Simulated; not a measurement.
`C[O][GeH2][CH3]` + `NCS` → `C[O][GeH2][SH]` + `CCN`  (formal exchange of groups at a Ge–C bond)

Calculated with an electronic-structure code (gas phase, PBE0-D4/def2-TZVP geometries, no zero-point term in ΔE). CBS: MP2 limit from def2 TZ/QZ plus the TZ coupled-cluster correction, frozen cores. DFT in def2-TZVPP. For Ge outer-core shells are correlated without core-valence functions, which leaves a few kJ/mol of doubt a bond. Scalar relativity is left out up to krypton. One conformer a species, not always the lowest.

```
        level  ΔE (eV)
       r2SCAN    -0.82
HF/def2-QZVPP    -0.85
```

(1) What does CCSD(T)/CBS give? (An estimate is asked.)

Largest T1 diagnostic among the species: 0.012.

## Answers

(1) Computed: -0.77 eV. The listed levels differ from it by -0.05, -0.08 eV.

In def2-TZVPP, CCSD(T) changes the Hartree–Fock value by +0.06 eV (the triples alone add +0.00 eV) and MP2 changes it by +0.05 eV.

CCSD(T)/CBS has its own doubt, a few kJ/mol and more with outer-core shells, so smaller differences from it don't rank the levels.

Wall times of runs on species here: PBE0-D4/def2-TZVP vibrational analysis (3 runs), 47 to 90 s each. They ran on 2 to 4 threads of Arm Neoverse V2 or Intel Xeon 6975P-C (where recorded). Some shared hosts; development build.
